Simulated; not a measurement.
Reaction (ligand exchange at a Ge–Cl bond): `[F][Ge]([F])([F])[Cl]` + `CC(=O)O` → `CC(=O)[O][Ge]([F])([F])[F]` + HCl

Isolated molecules relaxed with PBE0-D4/def2-TZVP; ΔE leaves out vibrations. CCSD(T)/CBS is the MP2 limit (def2-TZVPP, def2-QZVPP) plus CCSD(T) − MP2 in def2-TZVPP, frozen cores. This one scheme is used for every species. Functionals use def2-TZVPP. For Ge outer-core shells are correlated without core-valence functions, which leaves a few kJ/mol of doubt a bond. Scalar relativity is left out up to krypton. Each species was taken in one conformer, which may not be the lowest. Close contacts that the SMILES don't draw, and that count in the energies: Ge···O 2.15 Å in `CC(=O)[O][Ge]([F])([F])[F]`.

```tsv
species	r2SCAN energy (Eh)
`[F][Ge]([F])([F])[Cl]`	-2836.89006
`CC(=O)O`	-229.06804
`CC(=O)[O][Ge]([F])([F])[F]`	-2605.16071
HCl	-460.78587
```

Q: Work out ΔE.

A: ΔE = (-2605.16071) + (-460.78587) − (-2836.89006) − (-229.06804) = 0.01152 Eh = +30.2 kJ/mol. CCSD(T)/CBS gives +28.9 kJ/mol.

Q: What do rigid-rotor, harmonic-oscillator terms from PBE0-D4/def2-TZVP frequencies (298.15 K, 1 bar) make of the CCSD(T)/CBS value? (Best estimate.)

A: Computed: ΔZPE = -11.7 kJ/mol, ΔH = +20.5 kJ/mol, ΔS = -20 J/(mol·K), ΔG = +26.5 kJ/mol.

Largest T1 diagnostic among the species: 0.015.

From r2SCAN to r2SCAN0 (25 % exact exchange), in def2-TZVPP and without D4, ΔE moves by +3.3 kJ/mol. Leaving LDA and LC-ωPBE aside and taking each functional with its dispersion term where it has one, the values, not all of them listed here, spread over 10.3 kJ/mol, from r2SCAN-D4 to BHLYP-D4. LDA lies −16.8 kJ/mol from PBE without D4.

Wall-clock times of runs on species here (2 to 11 atoms): CCSD(T)/def2-QZVPP single point, 0.95 s on 2 threads; PBE0-D4/def2-TZVP vibrational analysis (4 runs), 1.5 s to 2.4 min each on 2 threads, plus one NVIDIA H100 GPU for one of the runs. The processor was AMD EPYC 7R13 (where recorded). Some hosts and some GPUs were shared, and the program was a development build.
